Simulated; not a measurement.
Values are calculated unless marked as measured or tabulated.
All-electron atom: Rf in [Rn] 5f14 6d2.5 7s1.5 (fractional occupations, a model configuration).

Code: a radial shooting solver on a logarithmic mesh with Libxc functionals. Model: scalar-relativistic Kohn-Sham, PBE, spin-unpolarised, spherical densities, point nucleus.

Energy parts (hartree):
total: -38524.7206
kinetic: 48610.9411
electron-nucleus: -100579.4776
Hartree: 14037.2832
exchange-correlation: -593.4672

Orbitals (lengths in bohr, moments of r in powers of bohr; <r^-3> diverges for s and p1/2; r(90%) holds 90 % of the orbital's charge):
orbital,occ.,eigenvalue (hartree),<r^2>,<r^4>,r(90%),<r^-3>
1s,2,-5818.029,0.0001797,9.732e-08,0.0211,-
2s,2,-1143.267,0.002643,0.00001247,0.0739,-
2p,6,-896.9806,0.002577,0.00001338,0.0752,81830
3s,2,-299.4924,0.01705,0.0004404,0.180,-
3p,6,-233.0598,0.01950,0.0005950,0.194,20860
3d,10,-186.9843,0.01646,0.0004699,0.184,2028
4s,2,-81.61515,0.07683,0.008409,0.373,-
4p,6,-60.08412,0.09386,0.01275,0.414,5845
4d,10,-42.52106,0.1013,0.01556,0.437,529.7
4f,14,-25.22662,0.09407,0.01512,0.436,123.3
5s,2,-19.32413,0.3072,0.1313,0.738,-
5p,6,-12.34883,0.4038,0.2310,0.851,1560
5d,10,-6.21341,0.5374,0.4313,0.997,120.3
5f,14,-0.62854,1.073,2.362,1.48,16.32
6s,2,-2.84009,1.448,3.017,1.62,-
6p,6,-1.21495,2.413,8.882,2.12,239.2
6d,2.5,-0.07308,10.59,262.4,4.81,5.452
7s,1.5,-0.21242,12.36,245.3,4.88,-

The highest occupied level is 6d at -1.989 eV. Summed over all electrons, <r^2> = 89.20 bohr^2, which gives a Langevin (diamagnetic) susceptibility term of -70.6 x 10^-6 cm^3/mol.

Run time: the calculation behind this needed 0.26 s of wall time on one thread (processor not recorded).
